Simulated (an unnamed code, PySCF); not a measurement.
Complex: GeH4 (SMILES [GeH4]) (first 5 atoms) with CH6Si (SMILES C[SiH3]); geometry from B3LYP-D3(BJ)/def2-TZVP, rigid monomers moved along the line of their centres of mass till Ge1···H10 is 3.62 Å.
(charge 0, multiplicity 1):
```xyz
13

Ge     0.18698    -0.15006     0.20539
H      0.70287    -1.19527     1.20463
H      0.86881    -0.35826    -1.15467
H      0.49695     1.25767     0.73187
H     -1.33267    -0.31166     0.04504
C     -1.31305     0.35529     4.38580
Si     0.43813    -0.04494     4.92849
H     -1.47564     1.43422     4.36094
H     -2.03831    -0.07980     5.07595
H     -1.52102    -0.04061     3.39071
H      1.42813     0.61064     4.04141
H      0.67509    -1.50832     4.89237
H      0.66814     0.43177     6.31451
```

Counterpoise-corrected where a basis set is named; no monomer relaxation. Rows marked so take none.

Cores are frozen in the correlated methods. Filled d and f shells under p-block atoms count as core. CBS(a, b) extrapolates the correlation energy as X⁻³ and adds the Hartree–Fock energy of set b. Rows in STO-3G carry no dispersion term and start afresh at each structure; the Pople sets are all-electron and without relativity.

Codes used: the unnamed code with Gaussian orbitals; PySCF for STO-3G rows, the dispersion terms. Each number belongs to the level named beside it.

Q: One of these levels gives -1.17 kcal/mol for the interaction energy. Which?
A) PBE0-D3(BJ)/def2-TZVPPD
B) MP2/CBS(def2-SVPD, def2-TZVPPD) + ΔCCSD(T)/def2-SVPD
C) HF/STO-3G (no counterpoise)
D) PBE0/def2-TZVPPD

A: A, PBE0-D3(BJ)/def2-TZVPPD. The others give 0.15 (HF/STO-3G (no counterpoise)), -0.17 (PBE0/def2-TZVPPD), -0.80 (MP2/CBS(def2-SVPD, def2-TZVPPD) + ΔCCSD(T)/def2-SVPD)
